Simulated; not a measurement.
Reaction (ligand exchange at the Al–C bond): `[CH3][Al]([CH3])[C]#N` + `CC(C)S` → `CC(C)[S][Al]([CH3])[CH3]` + `C#N`

Calculated with an electronic-structure code (gas phase, PBE0-D4/def2-TZVP geometries, no zero-point term in ΔE). CCSD(T)/CBS adds triple-zeta CCSD(T) − MP2 to the extrapolated MP2 energy (def2 sets, frozen cores). This one scheme is used for every species. DFT in def2-TZVPP. One conformer a species, not always the lowest.

```
             level  ΔE (eV)
      CAM-B3LYP-D4    -0.31
            B2PLYP    -0.29
               PBE    -0.33
           r2SCAN0    -0.33
  CCSD(T)/def2-SVP    -0.37
SCS-MP2/def2-QZVPP    -0.34
     MP2/CBS(def2)    -0.41
    CCSD/CBS(def2)    -0.33
```

What does CCSD(T)/CBS give? (Estimate.)

Computed: -0.37 eV. The listed levels differ from it by 0.06, 0.08, 0.04, 0.04, 0.00, 0.03, -0.04, 0.04 eV.

Largest T1 diagnostic among the species: 0.014.

The D4 term adds −0.12 eV with B3LYP and −0.07 eV with PBE0; it sums over pairs of atoms, weighted by their polarisabilities, and B3LYP, whose exchange is more repulsive, gets the larger term. Leaving LDA and LC-ωPBE aside and taking each functional with its dispersion term where it has one, the values, not all of them listed here, spread over 0.12 eV, from revPBE-D4 to B2PLYP. LDA lies −0.08 eV from PBE without D4. In def2-TZVPP, CCSD(T) changes the Hartree–Fock value by −0.18 eV (the triples alone add −0.04 eV) and MP2 changes it by −0.22 eV.

B3LYP here is the variant with VWN-RPA as its local correlation; programs differ in this.

CCSD(T)/CBS has its own doubt, a few kJ/mol and more with outer-core shells, so smaller differences from it don't rank the levels.

Wall-clock times of runs on species here (3 to 20 atoms): revPBE-D4/def2-TZVPP single point (4 runs), 0.25 to 2 s each on 2 to 4 threads, plus one NVIDIA H100 GPU for one of the runs; PBE0-D4/def2-TZVP vibrational analysis (3 runs), 3.6 s to 2.2 min each on 2 to 4 threads. The processor was Arm Neoverse V1 (where recorded). Some hosts and some GPUs were shared with other jobs. The program was a development build.
